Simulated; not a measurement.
Octafluoroporphyrin complexes: PBE-D4/def2-SVP single points on relaxed structures, gas phase. Core potentials for Os, no spin–orbit coupling. HOMO and LUMO are taken over both spins. Binding counts from free atoms in the multiplicity of their measured ground term, without zero-point energy. Singlets are spin-restricted. Names give formal oxidation states. The structures are stationary points that may keep the symmetry of their start. Remarks come from the PBE and PBE0 runs and from stability tests at other levels; not every state was tested.

| species | atoms | state | geometry | HOMO (eV) | LUMO (eV) | gap (eV) | binding per atom (eV) | lowest of the spins relaxed | point group (within 0.1 Å) | remarks |
| --- | --- | --- | --- | --- | --- | --- | --- | --- | --- | --- |
| Co octafluoroporphyrin (C20H4CoF8N4) | 37 | doublet | PBE-D4/def2-SVP | -5.05 | -4.29 | 0.76 | 5.97 | doublet, of doublet/quartet | D4h | – |
| CrCl octafluoroporphyrin (C20H4ClCrF8N4) | 38 | quartet | PBE-D4/def2-SVP | -5.22 | -3.76 | 1.45 | 5.89 | – | C4v | spin-contaminated (⟨S²⟩ up to 1.74) (doublet) |
| OsCO octafluoroporphyrin (C21H4F8N4OOs) | 39 | singlet | r2SCAN-D4/def2-SVP | -5.33 | -3.47 | 1.86 | 6.07 | – | C4v | restricted SCF unstable in HF |

The gap (eV) runs from 0.76 (Co octafluoroporphyrin) to 1.86 (OsCO octafluoroporphyrin).

Cost: 12 of the runs behind this (inputs of 37 to 39 atoms) needed 4.7 to 38 s of wall time each (median 12 s), on one NVIDIA H100 GPU, with 2 to 4 threads of AMD EPYC 7R13. The hosts and some GPUs were shared, so the times are rough. The program was a development build.
